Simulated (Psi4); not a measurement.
Here is a job for Psi4 on the cation CF3-C≡C+, set up as a closed-shell singlet. The triplet wasn't tried and may lie lower.
```
memory 2 GB

molecule {
1 1
C     2.40004799    0.01917905    0.08427678
C     1.22799826    0.00981307    0.04312069
C    -0.37850545   -0.00302468   -0.01329108
F    -0.68706059   -0.97816105   -0.80250066
F    -0.76382662   -0.19323094    1.20502668
F    -0.71547332    1.15408036   -0.47859695
}

set {
  basis sto-3g
}

energy('pbe0')
print_variables()
```

Question: What is the computed number of basis functions (PBE0/STO-3G (Psi4))?

Answer: 30

Question: What total energy does PBE0/STO-3G give?

Answer: -407.0850 Eh

Question: What is the computed nuclear repulsion energy (PBE0/STO-3G)?

Answer: 223.4447 Eh
